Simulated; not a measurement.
Results of a calculation; reference values are marked as such.
Species: Th0.5+. Configuration: [Rn] 6d(up 1, down 1) 7s(up 0.75, down 0.75) (fractional occupations, a model configuration). Code: a radial shooting solver on a logarithmic mesh with Libxc functionals. Model: scalar-relativistic Kohn-Sham, PBE, spin-polarised, spherical densities, finite nucleus; Fermi nuclear charge, rms radius 5.7848 fm.

Local quantities along the radius. ELF = 1/(1 + alpha^2) is the electron localisation function; alpha = (tau - tau_W)/tau_unif compares the Pauli kinetic energy density with that of the uniform gas (summed over spins). tau is taken from the large components.

```
   r/bohr * ELF (the largest magnitude, 1, reaches the edge; | marks zero)
 0.001053 |                                                      *
 0.001236 |                                                      *
  0.00145 |                                                      *
 0.001702 |                                                      *
 0.001997 |                                                      *
 0.002343 |                                                      *
  0.00275 |                                                      *
 0.003227 |                                                      *
 0.003757 |                                                      *
 0.004409 |                                                      *
 0.005173 |                                                      *
 0.006071 |                                                     *
 0.007124 |                                                    *
 0.008361 |                                                   *
 0.009811 |                                                *
  0.01151 |                                          *
   0.0134 |                                 *
  0.01573 |                        *
  0.01846 |                  *
  0.02166 |                  *
  0.02542 |                       *
  0.02983 |                              *
  0.03501 |                                     *
  0.04108 |                                        *
  0.04782 |                                       *
  0.05612 |                                *
  0.06586 |                       *
  0.07729 |                  *
   0.0907 |                      *
   0.1064 |                                *
   0.1249 |                                      *
   0.1466 |                                    *
   0.1706 |                          *
   0.2002 |                *
    0.235 |                    *
   0.2758 |                                *
   0.3236 |                                      *
   0.3798 |                                    *
   0.4457 |                          *
    0.523 |                 *
   0.6088 |                     *
   0.7145 |                                *
   0.8384 |                                   *
   0.9839 |                            *
    1.155 |                   *
    1.355 |                    *
     1.59 |                            *
    1.866 |                                 *
    2.172 |                             *
    2.549 |                   *
    2.992 |             *
    3.511 |              *
     4.12 |                 *
    4.835 |                  *
    5.673 |             *
    6.658 |      *
    7.751 | *
    9.096 *
    10.67 *
```

On this mesh the ELF has minima near r = 0.022, 0.077, 0.20, 0.52, 1.2, 3.0 bohr, which separate the shells, and maxima near 0.041 (0.74), 0.12 (0.70), 0.32 (0.71), 0.84 (0.65), 1.9 (0.62), 4.8 (0.34).

Run time: the calculation behind this took 0.43 s of wall time on one thread of Arm Neoverse N1. The host was shared with other jobs, which can slow a run.
